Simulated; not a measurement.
A set of 12 reactions (redistribution), with CCSD(T)/CBS values in kJ/mol:

```csv
reaction,ΔE
`[SiH3][O][In]([Cl])[O][SiH3]` + `[SiH3][O][Ge][O][SiH3]` → `[SiH3][O][In]([O][SiH3])[O][SiH3]` + `[SiH3][O][Ge][Cl]`,46.4
`NC[SiH]([SiH3])S` + `BC[SiH2]O` → `O[SiH2][SiH]([SiH3])S` + `BCCN`,52.8
`[OH][Sn][OH]` + `FC(F)(F)C1=CC(C(F)(F)F)=[O+][Al-]([F])([Cl])[O]1` → `[OH][Sn-]1[O]C(C(F)(F)F)=CC(C(F)(F)F)=[O+]1` + `[OH][Al]([F])[Cl]`,40.7
`B[O][GaH2]` + `B[SiH2]COC` → `CO[CH2][GaH2]` + `BO[SiH2]B`,-9.1
`O[SiH2]C[AsH2]` + `O=CS[SiH3]` → `O=CS[SiH2]O` + `[SiH3]C[AsH2]`,-8.5
`Cl[SiH2]O[SiH](Cl)Cl` + `O[SiH2]CCl` → `O[SiH](Cl)O[SiH2]Cl` + `ClC[SiH2]Cl`,-21.1
`C[O][SnH2][F]` + `CO[Si](O)(Cl)Cl` → `C[O][SnH2][OH]` + `CO[Si](F)(Cl)Cl`,8.0
`Cl[SiH2]I` + `C[S][Zn][Br]` → `CS[SiH2]I` + `[Cl][Zn][Br]`,-19.9
`O[SiH2][GeH2][OH]` + `F[Si]1(S)C[SiH2]1` → `O[SiH2][GeH2][SH]` + `O[Si]1(F)C[SiH2]1`,-64.5
`[AlH2][O][SiH3]` + `F[Si@H]1[O][Ge@H]1[SiH3]` → `[SiH3][O][AlH][SiH3]` + `F[SiH]1[O][GeH2]1`,20.3
`N[Si](N)([SiH3])[SiH3]` + `OB(O)F` → `N[Si](N)(O)[SiH3]` + `OB(F)[SiH3]`,26.7
`NC#[C][GeH3]` + `CO[Si](C)(F)[SeH]` → `CO[Si](C)(F)[GeH3]` + `NC#C[SeH]`,118.0
```

Gas-phase electronic energies from the program, PBE0-D4/def2-TZVP geometries. CCSD(T)/CBS adds triple-zeta CCSD(T) − MP2 to the extrapolated MP2 energy (def2 sets, frozen cores). This one scheme is used for every species. DFT in def2-TZVPP. B3LYP here is the variant with VWN-RPA as its local correlation; programs differ in this. Elements past krypton have def2 core potentials. For As, Br, Ga, Ge, I, In, Se, Sn outer-core shells are correlated without core-valence functions, which leaves a few kJ/mol of doubt a bond. Scalar relativity is left out up to krypton. One conformer a species, not always the lowest.

Task: Give the mean, mean absolute and largest difference (level minus CCSD(T)/CBS, kJ/mol) for: PBE-D4, r2SCAN-D4, PBE0-D4, B3LYP-D4, ωB97X-V, B2PLYP, PBE, r2SCAN, B3LYP, SCS-MP2/def2-TZVPP, SCS-MP2/def2-QZVPP, HF/CBS(def2), MP2/CBS(def2), CCSD/CBS(def2). (Best estimate.)

Result: the program gave:
| level | mean | mean absolute | largest |
| --- | --- | --- | --- |
| PBE-D4 | 0.1 | 7.4 | -26.2 |
| r2SCAN-D4 | 1.8 | 4.5 | -11.3 |
| PBE0-D4 | 0.6 | 5.6 | -16.1 |
| B3LYP-D4 | 0.4 | 3.7 | -15.5 |
| ωB97X-V | 0.7 | 3.8 | -9.2 |
| B2PLYP | 1.2 | 2.9 | -8.3 |
| PBE | 0.2 | 7.6 | -27.3 |
| r2SCAN | 1.8 | 4.5 | -11.4 |
| B3LYP | 0.5 | 4.4 | -17.5 |
| SCS-MP2/def2-TZVPP | 1.8 | 2.4 | 5.9 |
| SCS-MP2/def2-QZVPP | 1.4 | 2.0 | 4.4 |
| HF/CBS(def2) | 1.8 | 4.9 | 16.0 |
| MP2/CBS(def2) | 1.4 | 2.5 | 7.7 |
| CCSD/CBS(def2) | -0.1 | 1.0 | -2.3 |

The largest T1 diagnostic in the set is 0.018, for `[OH][Sn][OH]` (customary mark 0.02).

CCSD(T)/CBS is a level of theory with its own doubt, and the functionals carry their triple-zeta basis error, so these figures describe this set and don't rank the functionals.

Wall-clock times of runs on species here (3 to 17 atoms): PBE-D4/def2-TZVPP single point (48 runs), 0.85 to 17 s each on 2 to 11 threads, plus one NVIDIA H100 GPU for 12 of the runs; B3LYP-D4/def2-TZVPP single point (48 runs), 1.1 to 25 s each on 2 to 11 threads, plus one NVIDIA H100 GPU for 12 of the runs; MP2/def2-QZVPP single point (45 runs), 2.8 to 45 s each on 2 to 11 threads, plus one NVIDIA H100 GPU for 14 of the runs; PBE0-D4/def2-TZVP vibrational analysis (28 runs), 22 s to 4.8 min each on 2 to 4 threads, plus one NVIDIA H100 GPU for 3 of the runs. They ran on various AMD EPYC, Arm Neoverse and Intel Xeon processors (where recorded). Some hosts and some GPUs were shared with other jobs. The program was a development build.
